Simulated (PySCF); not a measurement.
Several species in one continuum solvent.

All values: PBE0/pcSseg-1 (PySCF, non-relativistic), each on one gas-phase PBE0-D3(BJ)/def2-SVP geometry that isn't relaxed in the solvent. The solvent is an IEF-PCM continuum (cavity from Bondi-type radii × 1.2). Specific hydrogen bonds and non-electrostatic terms are outside this model. Spin–orbit coupling is left out although an atom past zinc is present.

Question: Order them by E(solvent) − E(gas) in chloroform (ε = 4.711), most negative first (kJ/mol).
A. `[BH3-:1][P+:2]1([C:3]#[C:4][CH3:5])[CH2:6][CH2:7][CH2:8]1` with B1–P2–C6–C7 137°, P2–C6–C7–C8 -19°, C6–C7–C8–P2 19°, B1–P2–C8–C7 -137°
B. `Fc1cc(F)c(cc1)F`
C. `[CH3:1][CH2:2][O:3][c:4]1[cH:5][cH:6][cH:7][cH:8][cH:9]1` with C1–C2–O3–C4 180°, C2–O3–C4–C5 180°
D. `[H]/[N:1]=[CH:2]\[C@H:3]1[CH:4]=[CH:5][CH2:6][SiH2:7]1` with N1–C2–C3–C4 -17°, C2–C3–C4–C5 110°, C4–C5–C6–Si7 8°, C5–C6–Si7–C3 -12°, C2–C3–Si7–C6 -109°
E. `[O:1]=[C:2]([OH:3])[GeH:4]([GeH3:5])[GeH3:6]` with O1–C2–O3–H 0°, O1–C2–Ge4–Ge5 -131°
F. `C[P+]1([BH3-])C=CCC=C1`

Answer: F (-27.1), A (-24.3), D (-17.7), E (-16.9), C (-13.1), B (-9.5).

| SMILES | charge | ΔE (kJ/mol) | polarisation term (kJ/mol) | HOMO shift (eV) | dipole gas (D) | dipole solvent (D) | atoms |
| --- | --- | --- | --- | --- | --- | --- | --- |
| [BH3-][P+]1(C)C=CCC=C1 | 0 | -27.1 | -31.6 | +0.05 | 6.00 | 7.44 | 20 |
| [BH3-][P+]1(C#CC)CCC1 | 0 | -24.3 | -28.1 | -0.05 | 5.64 | 6.82 | 20 |
| [H]/N=C\[C@H]1C=CC[SiH2]1 | 0 | -17.7 | -19.9 | -0.02 | 2.85 | 3.41 | 16 |
| O=[C](O)[GeH]([GeH3])[GeH3] | 0 | -16.9 | -18.3 | +0.01 | 1.54 | 1.87 | 14 |
| CCOc1ccccc1 | 0 | -13.1 | -14.4 | -0.09 | 1.45 | 1.78 | 19 |
| Fc1ccc(F)c(F)c1 | 0 | -9.5 | -10.3 | +0.09 | 1.36 | 1.64 | 12 |

Over the 6 neutral species the correlation coefficient of ΔE with the squared gas-phase dipole is -0.93. The polarisation term is half the interaction of the solute with the induced surface charges.

Cost: 12 timed runs behind this (PBE0/pcSseg-1 NMR shielding; inputs of 12 to 20 atoms) needed 17 to 70 s of wall time each (median 37 s), on one thread of various AMD EPYC and Arm Neoverse processors (where recorded). Some hosts were shared with other jobs, which can slow a run.
